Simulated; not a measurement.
All-electron atom: neutral hydrogen in 2s1 (not the ground configuration).

All-electron calculation, Dirac Kohn-Sham, PBE, spin-unpolarised, spherical densities, finite nucleus; Gaussian nuclear charge, rms radius 0.8783 fm. Program: a radial shooting solver on a logarithmic mesh with Libxc functionals.

Energy parts (hartree):
part                    energy
total                 -0.12692
kinetic                0.12175
electron-nucleus      -0.24699
Hartree                0.07673
exchange-correlation  -0.07841

Orbitals (lengths in bohr, moments of r in powers of bohr; <r^-3> diverges for s and p1/2; r(max) is where P^2 peaks; r(90%) holds 90 % of the orbital's charge):
orbital  occ.  eigenvalue (hartree)  r(90%)  <r^-3>  r(max)   <1/r>
2s1/2       1              -0.07287    8.85       -   5.182  0.2470

The highest occupied level is 2s1/2 at -1.983 eV. Summed over all electrons, <r^2> = 40.00 bohr^2, which gives a Langevin (diamagnetic) susceptibility term of -31.7 x 10^-6 cm^3/mol. The electron density at the nucleus is 0.03993 e/bohr^3.

Time and hardware: the run behind this took 0.03 s (wall time) on one thread (processor not recorded).
